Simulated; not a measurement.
Results of a calculation; reference values are marked as such.
Isoelectronic series with 2 electrons, each ion in its NIST ground configuration. Level of theory: Dirac Kohn-Sham, PBE, spin-unpolarised, spherical densities, finite nucleus; Fermi nuclear charge, rms radius of each element as measured or else 0.836 A^(1/3) + 0.57 fm (a radial shooting solver on a logarithmic mesh with Libxc functionals). Total energies (hartree) and orbital eigenvalues (Ry):

| ion | configuration | E (hartree) | 1s1/2 |
|---|---|---|---|
| He | [He] | -2.89307 | -1.15861 |
| Ne8+ | [He] | -93.91468 | -83.50458 |
| Ar16+ | [He] | -314.03075 | -294.8641 |
| Fe24+ | [He] | -665.57267 | -637.4987 |
| Mo40+ | [He] | -1779.93100 | -1733.272 |
| Sn48+ | [He] | -2555.84837 | -2499.321 |
| Ce56+ | [He] | -3490.2170 | -3423.273 |
| Dy64+ | [He] | -4596.3638 | -4518.295 |
| W72+ | [He] | -5892.0887 | -5801.972 |
| Pb80+ | [He] | -7401.1477 | -7297.768 |
| Th88+ | [He] | -9155.5252 | -9037.264 |
| Cf96+ | [He] | -11201.3538 | -11065.97 |
| Sg104+ | [He] | -13602.7597 | -13447.09 |

Estimate the row of Se32+ ([He]).

Answer. E (hartree) -1152.36232; 1s1/2 -1115.154.

Run times: 14 timed runs behind this took 0.01 to 0.02 s of wall time each (median 0.02 s), on one thread (processor not recorded).
